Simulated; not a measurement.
Ge(OAc)2 (C4H6GeO4): single points at one geometry.

```yaml
crystal:
  periodic: [false, false, false]
  atoms:
    - {symbol: Ge, position_ang: [-1.200555, -1.554661, -0.000982]}
    - {symbol: O, position_ang: [-0.499065, -0.926980, 2.041368]}
    - {symbol: C, position_ang: [0.661949, -1.014294, 1.554100]}
    - {symbol: C, position_ang: [1.900830, -0.764615, 2.366437]}
    - {symbol: O, position_ang: [0.787926, -1.325261, 0.297977]}
    - {symbol: H, position_ang: [1.644690, -0.636860, 3.432827]}
    - {symbol: H, position_ang: [2.399195, 0.152708, 1.990939]}
    - {symbol: H, position_ang: [2.615555, -1.600119, 2.231083]}
    - {symbol: O, position_ang: [-0.769359, -0.715093, -2.043825]}
    - {symbol: C, position_ang: [-1.148434, 0.385020, -1.555383]}
    - {symbol: C, position_ang: [-1.218582, 1.648448, -2.365334]}
    - {symbol: O, position_ang: [-1.482621, 0.426480, -0.299362]}
    - {symbol: H, position_ang: [-1.038310, 1.433476, -3.433297]}
    - {symbol: H, position_ang: [-0.449609, 2.356978, -1.994220]}
    - {symbol: H, position_ang: [-2.203610, 2.134763, -2.222319]}
basis:
  gaussian: {orbitals: def2-SVP, initial_orbitals: start.molden}
hamiltonian: {xc: {text: "exchange = 0.90*pbe_x + 0.10*exact_x\ncorrelation = pbe_c"}}
scf: {omitted_lower_state_checks: [starts]}
output: {orbitals: {seedname: orbitals}}
```

The file start.molden holds the orbitals of an earlier run on this structure, at another level or in another basis.

```sh
$ dft run in.yaml --threads 4 --pin off --events-out ev --progress --plain --max-ram 4787MiB
```

Output, abridged:

```
Functional definition: unnamed
1725 factors; integrals over basis functions are off by at most 1.1e-3 eV
mean field evaluation 1: about -68916.3637 eV, gradient 1.2e1 eV
mean field evaluation 2: about -68916.7304 eV, gradient 2.6e-1 eV
mean field evaluation 4: about -68916.8815 eV, gradient 7.1e-4 eV
mean field -68916.88148914 eV, -2532.6486811860 hartree, gradient 2.5e-5 eV, S^2 0.000000; 0 other end points of the search recorded, 0 dependent functions left out
reference -68916.88153000 eV, -2532.6486826874 hartree; 47, 47 occupied and 127, 127 virtual orbitals, 1725 factors
Total energy: -68916.88153000 eV, -2532.6486826874 hartree
Checks for a lower state left out: starts
```

It took 4.5 s on 4 threads of Arm Neoverse V1 on a shared host.

As the first input, with `gaussian: {orbitals: def2-TZVP, initial_orbitals: start.molden}`, `hamiltonian: {xc: r2scan, dispersion: d4}` (abridged; 14 s):

```
Functional definition: r2SCAN
mean field -68953.52485044 eV, -2533.9952998759 hartree, gradient 1.2e-5 eV, S^2 0.000000
Total energy: -68953.62690681 eV, -2533.9990503784 hartree
Checks for a lower state left out: starts
```

As the first input, with `gaussian: {orbitals: def2-TZVP, initial_orbitals: start.molden}`, `hamiltonian: {xc: pbe}`, `correlation: {method: rpa}` and without the key `output` (abridged; 25 s):

```
Functional definition: PBE
mean field -68937.91786474 eV, -2533.4217537302 hartree, gradient 3.6e-6 eV, S^2 0.000000
17 core orbitals not correlated: weight in the atoms' cores, before any rotation towards them, 1.000 or more for the frozen orbitals, at most 0.000 for the correlated occupied ones
Total energy: -68918.56603787 eV, -2532.7105872099 hartree
Checks for a lower state left out: starts
```

As the first input, with `correlation: {method: ccsd_t}` and without the key `hamiltonian` (abridged; 3 min):

```
Functional definition: HF
mean field -68824.70862598 eV, -2529.2613909417 hartree, gradient 2.6e-6 eV, S^2 0.000000
17 core orbitals not correlated: weight in the atoms' cores, before any rotation towards them, 1.000 or more for the frozen orbitals, at most 0.000 for the correlated occupied ones
second order -40.23614228 eV of doubles, -0.00000000 eV of singles
cycle   1  -39.61086802 eV  change    6.3e-1 eV  update   1.9e-1
cycle   2  -40.87894631 eV  change    -1.3e0 eV  update   5.9e-2
cycle   3  -41.20372857 eV  change   -3.2e-1 eV  update   3.2e-2
cycle   4  -41.16925715 eV  change    3.4e-2 eV  update   8.0e-3
cycle   5  -41.16659070 eV  change    2.7e-3 eV  update   3.7e-3
cycle   6  -41.16874963 eV  change   -2.2e-3 eV  update   1.0e-3
cycle   7  -41.16820292 eV  change    5.5e-4 eV  update   4.7e-4
cycle   8  -41.16795893 eV  change    2.4e-4 eV  update   1.4e-4
cycle   9  -41.16801553 eV  change   -5.7e-5 eV  update   6.4e-5
cycle  10  -41.16805341 eV  change   -3.8e-5 eV  update   2.6e-5
perturbative correction -1.44009491 eV, -0.0529225119 hartree
Total energy: -68867.31677431 eV, -2530.8272115118 hartree
Checks for a lower state left out: starts
```

As the first input, with `hamiltonian: {xc: {text: "exchange = 0.60*pbe_x + 0.40*exact_x\ncorrelation = pbe_c"}}` (abridged; 7.5 s):

```
Functional definition: unnamed
mean field -68918.67887127 eV, -2532.7147337608 hartree, gradient 9.7e-6 eV, S^2 0.000000
Total energy: -68918.67889880 eV, -2532.7147347724 hartree
Checks for a lower state left out: starts
```

The first input with `gaussian: {orbitals: def2-TZVPD, initial_orbitals: start.molden}`, `hamiltonian: {xc: {name: BHLYP}, dispersion: d4}` (abridged; 34 s):

```
Functional definition: BHLYP
mean field -68952.60154450 eV, -2533.9613690084 hartree, gradient 3.5e-5 eV, S^2 0.000000
Total energy: -68953.07061206 eV, -2533.9786069234 hartree
Checks for a lower state left out: starts
```

As the first input, with `gaussian: {orbitals: def2-TZVP, initial_orbitals: start.molden}`, `hamiltonian: {xc: {name: PBE-QIDH}}` and without the key `output` (abridged; 27 s):

```
Functional definition: PBE-QIDH
mean field -68909.55898824 eV, -2532.3795842411 hartree, gradient 1.9e-6 eV, S^2 0.000000
17 core orbitals not correlated: weight in the atoms' cores, before any rotation towards them, 1.000 or more for the frozen orbitals, at most 0.000 for the correlated occupied ones
second order -55.53028132 eV of doubles, -0.00000000 eV of singles
Total energy: -68928.06909606 eV, -2533.0598181569 hartree
Checks for a lower state left out: starts
```

Geometry: PBE-D4/def2-SVP.

Correlated methods freeze 17 core orbitals; core or outer-core shells of Ge are correlated, in sets that lack core-valence functions.
